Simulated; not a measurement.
Reactions of CH₇BFNSi (`C[SiH](N)BF`).

Calculated with an electronic-structure code (gas phase, PBE0-D4/def2-TZVP geometries, no zero-point term in ΔE). CCSD(T)/CBS adds triple-zeta CCSD(T) − MP2 to the extrapolated MP2 energy (def2 sets, frozen cores). This one scheme is used for every species. DFT in def2-TZVPP. B3LYP here is the variant with VWN-RPA as its local correlation; programs differ in this. For Br, Ga, Se outer-core shells are correlated without core-valence functions, which leaves a few kJ/mol of doubt a bond. Scalar relativity is left out up to krypton. One conformer a species, not always the lowest.

| reaction | CCSD(T)/CBS(def2) (eV) |
| --- | --- |
| `C[SiH](N)BF` + CH₃NH₂ → `C[SiH](N)CN` + `BF` | ? |
| `C[SiH](N)BF` + `[SiH3][BH][GaH2]` → `FBB[SiH3]` + `C[SiH](N)[GaH2]` | -0.26 |
| `C[SiH](N)BF` + `CN(C)[CH2][AlH2]` → `C[SiH](N)[CH2][AlH2]` + `CN(C)BF` | -2.87 |
| `C[SiH](N)BF` + `[GaH2][SeH]` → `FB[SeH]` + `C[SiH](N)[GaH2]` | 0.06 |
| `C[SiH](N)BF` + HBr → `C[SiH](N)Br` + `BF` | -1.58 |

(1) Fill in the missing values. (Best estimate.)

Largest T1 diagnostic: 0.015, for `[SiH3][BH][GaH2]`.

Results:

(1) The program gave: `C[SiH](N)BF` + CH₃NH₂ → `C[SiH](N)CN` + `BF`: -0.31 eV.

Wall-clock times of runs on species here (2 to 15 atoms): PBE0-D4/def2-TZVPP single point (14 runs), 0.3 to 4.5 s each; PBE0-D4/def2-TZVP vibrational analysis (12 runs), 2.1 s to 5.3 min each. They ran on 2 to 4 threads of various AMD EPYC, Arm Neoverse and Intel Xeon processors (where recorded). Some hosts were shared, and the program was a development build.
